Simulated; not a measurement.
Computed with an electronic-structure code.

A structure relaxed at PBE0-D4/def2-TZVP, charge 0, multiplicity 1:

Cartesian coordinates in Å:
```
C -0.485 0.242 2.188
O -0.700 0.378 0.805
Si -0.557 -0.828 -0.294
O -0.236 -0.184 -1.755
C 0.904 0.602 -2.022
H -1.382 -0.134 2.691
H -0.246 1.225 2.600
H 0.347 -0.437 2.406
H 0.550 -1.718 0.164
H -1.820 -1.582 -0.465
H 0.836 1.574 -1.526
H 0.965 0.759 -3.100
H 1.823 0.103 -1.692
```

(1) Give its formula and SMILES.

(2) Point group (tolerance 0.08 Å, 0.16 Å for H)?

(3) Summarise the bond lengths by kind.

Answers

(1) C2H8O2Si, `CO[SiH2]OC`.

(2) C1.

(3) 2 × C–O 1.406 to 1.410 Å; 6 × C–H 1.091 to 1.097 Å; 2 × O–Si 1.629 to 1.637 Å; 2 × H–Si 1.480 to 1.493 Å.

Wall-clock time of a run on this molecule (13 atoms): PBE0-D4/def2-TZVP relaxation, 54 s. It ran on one NVIDIA H100 GPU, with 2 threads of AMD EPYC 7R13. The host and GPU were shared with other jobs. The program was a development build.
